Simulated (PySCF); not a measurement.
Isomers of C3H11OSi3 (doublet state), one GFN2-xTB conformer each. Single-point energies are computed at B3LYP/pcH-1 (PySCF, gas phase, no added dispersion term), electronic only. GFN2-xTB treats the open shell by occupation alone, and not every SCF solution was tested for stability.

| SMILES | GFN2-xTB relative energy (kcal/mol) |
| --- | --- |
| [SiH3]O[SiH2][CH][SiH]1CC1 | 24.3 |
| [SiH3]O[Si]([SiH3])C1CC1 | 0.0 |
| [SiH3]O[SiH2]C[Si]1CC1 | 24.2 |
| [SiH3]O[SiH]C[SiH]1CC1 | 28.4 |

Conformers: `[SiH3:1][O:2][SiH2:3][CH:4][SiH:5]1[CH2:6][CH2:7]1` (doublet state) with Si1–O2–Si3–C4 135°, O2–Si3–C4–Si5 7°, Si3–C4–Si5–C6 24°; `[SiH3:1][O:2][Si:3]([SiH3:4])[CH:5]1[CH2:6][CH2:7]1` (doublet state) with Si1–O2–Si3–Si4 84°, O2–Si3–C5–C6 -35°; `[SiH3:1][O:2][SiH2:3][CH2:4][Si:5]1[CH2:6][CH2:7]1` (doublet state) with O2–Si3–C4–Si5 61°, Si3–C4–Si5–C6 -57°; `[SiH3:1][O:2][SiH:3][CH2:4][SiH:5]1[CH2:6][CH2:7]1` (doublet state) with Si1–O2–Si3–C4 -30°, O2–Si3–C4–Si5 -65°, Si3–C4–Si5–C6 -6°.

What does B3LYP/pcH-1 give for the same structures?

```json
{"SMILES": "[SiH3]O[SiH2]C[Si]1CC1", "B3LYP/pcH-1 E (Eh)": "-1064.69605", "B3LYP/pcH-1 (kcal/mol)": "0.0", "GFN2-xTB (kcal/mol)": "24.2", "point group": "C1"}
{"SMILES": "[SiH3]O[SiH]C[SiH]1CC1", "B3LYP/pcH-1 E (Eh)": "-1064.69108", "B3LYP/pcH-1 (kcal/mol)": "3.1", "GFN2-xTB (kcal/mol)": "28.4", "point group": "C1"}
{"SMILES": "[SiH3]O[Si]([SiH3])C1CC1", "B3LYP/pcH-1 E (Eh)": "-1064.68924", "B3LYP/pcH-1 (kcal/mol)": "4.3", "GFN2-xTB (kcal/mol)": "0.0", "point group": "C1"}
{"SMILES": "[SiH3]O[SiH2][CH][SiH]1CC1", "B3LYP/pcH-1 E (Eh)": "-1064.68791", "B3LYP/pcH-1 (kcal/mol)": "5.1", "GFN2-xTB (kcal/mol)": "24.3", "point group": "C1"}
```

GFN2-xTB puts [SiH3]O[Si]([SiH3])C1CC1 lowest instead; measured from each level's own lowest isomer, the values differ by up to 25.3 kcal/mol ([SiH3]O[SiH]C[SiH]1CC1: 28.4 against 3.1). Neighbours under 5.0 kcal/mol apart ([SiH3]O[SiH2]C[Si]1CC1 and [SiH3]O[SiH]C[SiH]1CC1; [SiH3]O[SiH]C[SiH]1CC1 and [SiH3]O[Si]([SiH3])C1CC1; [SiH3]O[Si]([SiH3])C1CC1 and [SiH3]O[SiH2][CH][SiH]1CC1) can change places with a better method, another conformer or zero-point energy.

Time and hardware: 4 timed runs behind this (inputs of 18 atoms) took 2.4 to 4.3 min of wall time each, on one thread of various AMD EPYC, Arm Neoverse and Intel Xeon processors. The hosts were shared, so the times are rough.
